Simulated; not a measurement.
Neutral fermium inside a hard spherical wall (all orbitals vanish at R), configuration held at [Rn] 5f12 7s2 and not refilled when levels cross. All-electron calculation, scalar-relativistic Kohn-Sham, r2SCAN, spin-polarised, spherical densities, finite nucleus; open shells are filled with parallel spins first (spin-orbit coupling, left out, can overturn this in heavy ions); meta-GGA in the generalised Kohn-Sham scheme; Fermi nuclear charge, rms radius 5.89 fm (estimated from 0.836 A^(1/3) + 0.57 fm). Program: a radial shooting solver on a logarithmic mesh with Libxc functionals. Eigenvalues in eV for spin up, with the zero of energy where the potential of the charges vanishes at infinity; a dash marks a level that is unbound or too diffuse for the functional's potential to be trusted. A positive occupied level is held by the wall or, in an anion where self-interaction has pushed it up, behind a barrier. The pressure on the wall is -dE/dV.

R (bohr)  E (hartree)  kinetic (hartree)    e(6s)    e(6p)   e(5f)   e(7s)  e(7p, empty)  e(6d, empty)  pressure (GPa)
free      -34696.9124          42396.397  -61.861  -26.232  -5.869  -4.170        -0.579        -0.348               0
20        -34696.9124          42396.397  -61.861  -26.232  -5.869  -4.170        -0.578        -0.348        < 0.0001
8         -34696.9002          42396.498  -61.342  -25.721  -5.359  -3.722         0.621         0.242           0.443
7         -34696.8796          42396.626  -60.836  -25.228  -4.861  -3.188         1.791         0.812            1.53
6         -34696.8246          42396.915  -59.936  -24.368  -3.973  -2.016         4.168         1.883            5.66
5         -34696.6680          42397.640  -58.304  -22.852  -2.342   0.778         9.376         3.998            24.3
3         -34693.5717          42411.287  -44.554   -9.364  12.777  37.442        64.254        24.944            1470
2         -34672.7276          42491.148    1.291   47.771  61.886  191.44        253.95        107.09           32900

Time and hardware: 8 timed runs behind this took 0.26 to 0.47 s of wall time each (median 0.3 s), on one thread (processor not recorded).
